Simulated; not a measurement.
Total energies of AlMe2(CN) (C3H6AlN) from the program at PBE-D4/def2-TZVP, gas phase (1 Eh = 27.2114 eV = 2625.5 kJ/mol). The reference geometry is relaxed at PBE0-D4/def2-SVP.

```csv
atom,x (Å),y (Å),z (Å)
Al1,-0.253,0.048,-0.131
C2,1.350,0.284,-1.204
H3,1.875,-0.678,-1.335
H4,2.067,0.959,-0.706
H5,1.142,0.688,-2.206
C6,-0.311,-0.491,1.736
H7,0.152,0.279,2.378
H8,0.267,-1.416,1.901
H9,-1.335,-0.658,2.104
C10,-1.968,0.391,-1.009
N11,-2.987,0.594,-1.530
```

```
                 state   geometry  energy (Eh)
      charge 0 singlet  reference   -414.83877
      charge 1 doublet  reference   -414.47059
free Al atom (doublet)          –   -242.22759
 free C atom (triplet)          –    -37.79597
 free H atom (doublet)          –     -0.49962
 free N atom (quartet)          –    -54.53214
```

Q: Work out the vertical ionisation energy to the doublet.

A: E(charge 1 doublet) − E(charge 0 singlet) = -414.47059 − (-414.83877) = 0.36818 Eh = 10.02 eV. For comparison, −ε of the highest occupied level is 7.12 eV at this level, 2.90 eV less.

Q: What is the binding energy per atom against free atoms?

A: Atoms: 1 × (-242.22759) + 3 × (-37.79597) + 6 × (-0.49962) + 1 × (-54.53214) = -413.14536 Eh. Binding: -413.14536 − (-414.83877) = 1.69341 Eh = 46.08 eV, or 4.19 eV for each of 11 atoms (no zero-point energy, no counterpoise term).

Run times: of two timed runs behind this (PBE-D4/def2-TZVP single point; inputs of 11 atoms), the shorter needed 1.4 s of wall time and the longer 2.3 s, on 4 threads of Arm Neoverse V2. Launch command: `dft run in.yaml --threads 4 --pin off --events-out ev --progress --plain --max-ram 3916MiB`. The hosts were shared, so the times are rough. The program was a development build.
